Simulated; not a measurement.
Pulling on the C5–H7 bond in CH7BO (SMILES B.CO) (multiplicity 1 held, fragments rigid). Energies count from the point at 1.090 Å.
Geometry at that point (charge 0, multiplicity 1):
```xyz
10

B     -1.286    -0.282    -0.600
H     -1.709    -0.752     0.430
H     -1.572     0.870    -0.785
H     -1.368    -1.002    -1.560
C      0.795     0.509     0.813
O      0.368    -0.216    -0.360
H      0.346     0.075     1.706
H      0.438     1.526     0.678
H      1.882     0.491     0.865
H      0.699    -1.123    -0.333
```

Signs of static correlation in cc-pVTZ, with CASSCF(2,2), from runs.

```tsv
R (Å)	T1 of restricted CCSD	largest double amplitude of restricted CCSD	CASSCF natural occupations
0.872	0.009	0.016	1.99 0.01
0.981	0.009	0.020	1.99 0.01
1.090	0.009	0.023	1.98 0.02
1.199	0.009	0.016	1.97 0.03
1.308	0.010	0.027	1.96 0.04
1.471	0.010	0.029	1.94 0.06
1.635	0.012	0.069	1.91 0.09
1.907	0.015	0.177	1.82 0.18
2.179	0.020	0.283	1.70 0.30
2.506	[?]	[?]	1.52 0.48
2.942	0.038	0.569	1.30 0.70
3.487	0.047	0.720	1.14 0.86
```

Q: What belongs in the gaps?

A: 
- 2.506, T1 of restricted CCSD: 0.027
- 2.506, largest double amplitude of restricted CCSD: 0.409

Doubts at one or more of the structures used: a restricted determinant that unrestricted orbitals would lower (R-CCSD(T)/cc-pVTZ); other coupled-cluster roots lie near (R-CCSD(T)/cc-pVTZ).
